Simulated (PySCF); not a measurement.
## Electronic structure of Cm⁷⁰⁺ (curium, charge +70) at the LDA level

Configuration: [Ar] 3d8, high-spin 3F determinant. All numbers are calculated (PySCF 2.14, the non-relativistic Hamiltonian (point nucleus), in an even-tempered Gaussian basis (16 s from 23 bohr⁻², ratio 2.5; 10 p from 30 bohr⁻², ratio 2.5; 7 d from 30 bohr⁻², ratio 2.5; 4 f from 110 bohr⁻², ratio 2.7; 3 g from 170 bohr⁻², ratio 2.7)).

```json
{"Total energy": "-23580.50 hartree", "One-electron energy": "-26453.42 hartree", "Hartree (Coulomb) energy": "3139.70 hartree", "Exchange-correlation energy": "-266.78 hartree", "Kinetic energy": "23581.77258 hartree", "⟨S²⟩": "2.0000", "⟨L²⟩": "12.000", "Sum of ⟨r⟩": "2.731 bohr", "Sum of ⟨r²⟩": "0.3959 bohr²", "Density at the nucleus (Gaussians lack the cusp)": "628000 bohr⁻³", "Spin density at the nucleus": "-8.59 bohr⁻³"}
```

```csv
shell,electrons,mean orbital energy (hartree),spread (hartree),"rms radius, mean of both spins (bohr)"
1s α,1,-4210.48210,0,0.0182
1s β,1,-4210.46088,0,0.0182
2s α,1,-880.57736,0,0.0709
2s β,1,-880.04872,0,0.0709
2p α,3,-859.96968,0,0.0607
2p β,3,-859.56898,0,0.0607
3s α,1,-340.91265,0,0.169
3s β,1,-340.47950,0,0.169
3p α,3,-331.61320,0,0.160
3p β,3,-331.14348,0,0.160
3d α,5,-315.08091,0.37050,0.138
3d β,3,-314.51154,0,0.138
```

A non-relativistic calculation at this Z misses sizeable relativistic shifts. Spin-orbit coupling is strong in this species (close to jj coupling), so the high-spin LS determinant is a model state, not a physical level.
